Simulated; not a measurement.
Two isomers of C3H5B: A = `BCC#C`, B = `B1C=CC1`.

Calculated with an electronic-structure code (gas phase, PBE0-D4/def2-TZVP geometries, no zero-point term in ΔE). CCSD(T)/CBS is the MP2 limit (def2-TZVPP, def2-QZVPP) plus CCSD(T) − MP2 in def2-TZVPP, frozen cores. DFT in def2-TZVPP. B3LYP here is the variant with VWN-RPA as its local correlation; programs differ in this.

A:

```xyz
9

B     0.011   -0.083    1.515
C    -0.322    0.554    0.129
C     0.109   -0.147   -1.063
C     0.475   -0.742   -2.040
H    -0.351    0.499    2.496
H     0.607   -1.112    1.619
H     0.085    1.577    0.144
H    -1.410    0.722    0.106
H     0.798   -1.268   -2.906
```

B:

Z-matrix (Å, degrees):
```
B
C 1 1.820
C 1 1.594 2 51.5
C 1 1.500 2 47.2 3 147.6
H 1 1.194 2 143.4 3 -108.6
H 2 1.091 1 148.1 3 105.8
H 3 1.090 1 121.4 2 -112.5
H 3 1.087 1 115.5 2 107.3
H 4 1.080 1 143.2 2 144.9
```

(1) Which isomer does CCSD(T)/CBS put lower? Give the gap. (An estimate is asked.)

(2) Give E(B) − E(A) in kJ/mol with B2PLYP, B3LYP, PBE0-D4, r2SCAN-D4, MP2/def2-TZVPP, BLYP-D4, HF/def2-TZVPP. (Estimate.)

(3) Does the order hold for the free energy at 298.15 K (harmonic terms from PBE0-D4)? (An estimate is asked.)

Largest T1 diagnostic: 0.012.

Results:

(1) The calculation gave: B, by 84.2 kJ/mol.

(2) The program gave: B2PLYP -76.6, B3LYP -75.7, PBE0-D4 -110.2, r2SCAN-D4 -101.1, MP2/def2-TZVPP -86.6, BLYP-D4 -71.5, HF/def2-TZVPP -52.4. None reverses the order clearly.

(3) The program gave: Yes: G(B) − G(A) = -64.2 kJ/mol.

At CCSD(T), def2-SVP lies −9.3 kJ/mol from the extrapolated value and def2-TZVPP +0.7 kJ/mol. Leaving LDA and LC-ωPBE aside and taking each functional with its dispersion term where it has one, the values, not all of them listed here, spread over 38.8 kJ/mol, from HSE06-D4 to BLYP-D4. LDA lies −24.3 kJ/mol from PBE without D4.

Wall times of runs on species here (9 atoms): BLYP-D4/def2-TZVPP single point (2 runs), 1.1 to 2.2 s each; LC-wPBE/def2-TZVPP single point (2 runs), 1.3 to 3 s each; CCSD(T)/def2-SVP single point (2 runs), 1.3 to 3.2 s each; MP2/def2-QZVPP single point (2 runs), 10 to 21 s each; PBE0-D4/def2-TZVP relaxation (2 runs), 20 to 23 s each; PBE0-D4/def2-TZVP vibrational analysis (2 runs), 53 s to 1.8 min each. They ran on 2 threads of Arm Neoverse V1 or Intel Xeon Platinum 8581C. The hosts were shared, so the times are rough. The program was a development build.
